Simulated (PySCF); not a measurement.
Constitutional and geometric isomers with formula H8OSi3. Gas-phase values, no solvent. One relaxed conformer stands for each flexible species; it need not be the lowest. Strings in code marks are SMILES.

Quantity: vertical ionisation energy (energy after one electron is removed minus that of the parent at the parent's geometry), in eV.

Case: `O[SiH2][SiH2][SiH3]` (H–O–Si–Si torsion 178°, O–Si–Si–Si torsion 51°). Geometry of `[SiH2](O)[SiH2][SiH3]` (neutral, multiplicity 1, Å):

```xyz
12

O     -1.6179    -0.6766     1.4410
Si    -1.6927     0.3326     0.1315
Si     0.4982     1.0365    -0.2710
Si     1.9221    -0.8146    -0.3857
H     -2.4406    -1.0422     1.7692
H     -2.2232    -0.3800    -1.0683
H     -2.6098     1.4810     0.3922
H      0.5214     1.7758    -1.5659
H      0.9543     1.9639     0.8018
H      3.3033    -0.4017    -0.7571
H      1.9662    -1.5102     0.9275
H      1.4189    -1.7646    -1.4153
```

### Question
Give the vertical ionisation energy (energy after one electron is removed minus that of the parent at the parent's geometry) at the level B3LYP-D3(BJ)/def2-TZVP // PBE0-D3(BJ)/def2-TZVP (PySCF).

### Answer
9.65 eV.
